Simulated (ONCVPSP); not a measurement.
## Ge ONCV: all-electron and pseudo phase curves

| Quantity | Value |
| --- | --- |
| Element | Ge |
| Generator | ONCVPSP 4.0.1 |
| Type | optimised norm-conserving Vanderbilt (ONCV) |
| Functional | PBE |
| Relativity | scalar-relativistic |
| Frozen core | [Ar] |
| Valence charge | 14 |
| Reference configuration | 3d10 4s2 4p1 (charge +1) |
| Partial waves | 4s: rc 1.70 bohr, ncon 4, nbas 9, qcut 4.2 1/bohr, 2 projectors, debl 0.9 Ha; 4p: rc 1.95 bohr, ncon 4, nbas 7, qcut 4.2 1/bohr, 2 projectors, debl 1.8 Ha; 3d: rc 0.70 bohr, ncon 3, nbas 8, qcut 22 1/bohr, 1 projector |
| Local potential | polynomial inside 0.50 bohr (lpopt 5, dvloc0 0 Ha) |
| Core correction | polynomial model core, fcfact 0.5 |

The phase is arctan(r·R′/R) of the radial function R(r), unwrapped; energies in Ha, scanned from -3 to 5 Ha. A pole is an energy at which the radial function vanishes at the test radius. The pseudo phase is shifted by a multiple of π to meet the all-electron one at the reference energy, and phase errors are pseudo minus all-electron; the curves can meet again beyond the range given. Levels narrower than the energy grid can be missing from the lists of poles.

```csv
channel,radius (bohr),reference energy (Ha),"poles, all-electron","poles, pseudo",unbroken range about the reference energy with phases within 0.05 rad,phase error 1 Ha above the reference energy (rad)
s,1.72,-0.73,1.88,"1.86, 4.76",below 3.3,-0.000
p,1.98,-0.41,1.53,1.53,below 3.6,-0.000
d,0.71,-1.41,4.28,4.42,the whole range,+0.001
```

Note: ghosts flagged at negative energy: s at -596.6 eV, p at -125.3 eV; GHOST(+) flagged for s at 118.2 eV. A true bound ghost makes a file unfit for plane-wave use.

Phases in the s channel:

```csv
E (Ha),all-electron,pseudo
-2.98,1.113,1.111
-2.76,1.067,1.066
-2.54,1.010,1.008
-2.32,0.935,0.934
-2.10,0.835,0.833
-1.88,0.695,0.694
-1.66,0.498,0.497
-1.44,0.224,0.224
-1.22,-0.116,-0.116
-1.00,-0.462,-0.462
-0.78,-0.745,-0.745
-0.56,-0.952,-0.952
-0.34,-1.099,-1.099
-0.12,-1.205,-1.205
0.10,-1.284,-1.284
0.32,-1.345,-1.345
0.54,-1.394,-1.394
0.76,-1.434,-1.434
0.98,-1.468,-1.468
1.20,-1.498,-1.498
1.42,-1.524,-1.524
1.64,-1.547,-1.548
1.86,-1.569,-1.571
2.08,-1.590,-1.593
2.30,-1.609,-1.615
2.52,-1.629,-1.637
2.74,-1.649,-1.661
2.96,-1.669,-1.689
3.18,-1.691,-1.723
3.40,-1.714,-1.771
3.62,-1.740,-1.849
3.84,-1.769,-2.033
4.06,-1.803,-2.940
4.28,-1.844,-4.339
4.50,-1.895,-4.601
4.72,-1.962,-4.700
4.94,-2.054,-4.760
```

Run time: the ONCVPSP run behind this needed 4.4 s of wall time on one thread (processor not recorded).
